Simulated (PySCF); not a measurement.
## MGa for M along the sixth-period p block

PBE with double-zeta basis sets in PySCF, for the lowest determinant that a PBE0 search found; no spin–orbit coupling. De refers to high-spin ground-configuration atoms. A positive dipole means M(−)Ga(+).

| M | basis | state (unpaired electrons) | Re (Å) | ωe (cm⁻¹) | De (eV) | μ (D) |
| --- | --- | --- | --- | --- | --- | --- |
| Tl | def2-SVP | triplet (σ ↑, π ↑) | 2.963 | 115 | 1.43 | -0.72 |
| Pb | def2-SVP | quartet (σ ↑, π ↑↑) | 2.754 | 158 | 2.20 | 0.25 |
| Bi | def2-SVP | triplet (π ↑↑) | 2.867 | 156 | 1.85 | 0.76 |
| At | def2-SVP | singlet (closed shell) | 2.696 | 192 | 3.68 | 2.07 |

The shortest bond is that of GaAt (2.696 Å), the longest that of TlGa (2.963 Å). GaAt is bound most strongly (3.68 eV) and TlGa least (1.43 eV).

The state changes along the series, so neighbouring rows are not always alike in their bonding.

These are scalar-relativistic numbers at best; spin–orbit coupling would shift them, the dissociation energy most. States were picked by a PBE0 search and need not be the measured ground states.
